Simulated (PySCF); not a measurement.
[Cr(NCS)4]2-: Cr(II) (d4), charge -2. The structure is a PBE0-D3(BJ)/def2-SVP, IEF-PCM water geometry optimised for multiplicity 5; coordination nearly square planar, point group D2d, metal–donor distances 2.01 Å.

```
13

Cr    0.000    0.000    0.000
N     2.013    0.000    0.015
C     3.193    0.000    0.045
S     4.813    0.000    0.082
N    -2.013    0.000    0.015
C    -3.193    0.000    0.045
S    -4.813    0.000    0.082
N     0.000    2.013   -0.015
C     0.000    3.193   -0.045
S     0.000    4.813   -0.082
N     0.000   -2.013   -0.015
C     0.000   -3.193   -0.045
S     0.000   -4.813   -0.082
```

Method (PySCF 2.14, density fitting): CASSCF(4,5) with orbitals averaged over all microstates of the shell, strongly contracted NEVPT2 on the averaged canonical orbitals; basis x2c-TZVPall on the metal, x2c-SVPall elsewhere; spin-free X2C; IEF-PCM water; spin-orbit coupling by state interaction with the mean-field operator over all roots.

(1) Which term lies lowest, and with what spin?

(2) Where do the spin-allowed transitions within the shell lie?

(3) Which is the lowest state of another spin?

(4) What ligand-field parameters describe the result?

(5) What magnetic behaviour follows?

NEVPT2 lifts 5B1 from 16247 to 19833 cm⁻¹; on the d shell alone such lifts tend to overshoot. Gaps between spin states lean to high spin in this active space.

The job took 53 s on one thread of Arm Neoverse V2 (shared host), with 232 basis functions and a peak of 1 GiB, launched as `OMP_NUM_THREADS=1 python lf_run.py task.json out`.

Results:

(1) 5B2 (S = 2, orbital degeneracy 1), orbital occupations from the lowest 1.0 1.0 1.0 1.0 0.0, by NEVPT2.

(2) By NEVPT2: 5B1 at 19833 cm⁻¹ (504 nm); 5E at 22978 cm⁻¹ (435 nm); 5A1 at 24414 cm⁻¹ (410 nm). The strongest, at 24414 cm⁻¹, has f = 2.3e-06.

(3) 3B2 at 18007 cm⁻¹ by NEVPT2; CASSCF alone puts it at 19462 cm⁻¹ above the same ground state.

(4) At CASSCF level (the NEVPT2 levels don't fit a ligand-field model well): orbital energies 0, 1111, 1111, 4236, 21783 cm⁻¹; B = 935 cm⁻¹; C = 3538 cm⁻¹; B over its free-ion value at the same level 0.899; rms of the fit 364 cm⁻¹; ζ = 226 cm⁻¹ (free ion 239).

(5) The ground multiplet follows a spin Hamiltonian with S = 2, g = 1.982, 1.998, 1.998, D = -1.45 cm⁻¹, E/|D| = 0.00 (spin-orbit part alone); the lowest levels hold 100 % of the spin-free ground state. μeff is 4.89 μB at 300 K and 4.85 μB at 10 K; the spin-only value is 4.90 μB.
